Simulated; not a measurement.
The numbers below are computed, except where a source is named.
Neutral seaborgium, configuration [Rn] 5f14 6d4 7s2. Code: a radial shooting solver on a logarithmic mesh with Libxc functionals. Model: non-relativistic Kohn-Sham, SCAN, spin-unpolarised, spherical densities, point nucleus; meta-GGA in the generalised Kohn-Sham scheme; relativity is left out, which matters for an element this heavy.

Normalised radial functions P(r) = r R(r), r in bohr:

```
   r/bohr * 5p, o 6s, + 7s (the largest magnitude, 1.55, reaches the edge; | marks zero, & curves that meet)
 0.001715                             &o
 0.002381                             &o
 0.003279                             *+o
 0.004516                             |&o
 0.006268                             |+&
 0.008633                             |+o*
  0.01189                             |+o *
  0.01637                             &     *
  0.02273                            o+       *
   0.0313                          o +|       *
   0.0431                         o  +|    *
  0.05983                            &+
   0.0824                    *        |+ o
   0.1135                   *         | +  o
   0.1575                             &*
   0.2169                       o   + |              *
   0.2987                         o  +|          *
   0.4147                *            | +    o
   0.5711  *                          | +     o
   0.7865         *              o  + |
    1.092           o          * +    |
    1.503             o              &|
     2.07                     o       *     +
    2.874                           o *         +
    3.958                             &        +
    5.451                             &     +
    7.567                             & +
    10.42                             &
```

5p: eigenvalue -330.22 eV, 3 radial nodes at r = 0.0564, 0.154, 0.352 bohr, <r> = 0.622 bohr, 90 % of the charge inside 0.879 bohr. 6s: eigenvalue -57.140 eV, 5 radial nodes at r = 0.0180, 0.0661, 0.160, 0.338, 0.707 bohr, <r> = 1.33 bohr, 90 % of the charge inside 1.89 bohr. 7s: eigenvalue -4.543 eV, 6 radial nodes at r = 0.0180, 0.0660, 0.160, 0.336, 0.690, 1.59 bohr, <r> = 3.75 bohr, 90 % of the charge inside 5.53 bohr.

Run time: the calculation behind this took 0.32 s on one thread (processor not recorded).
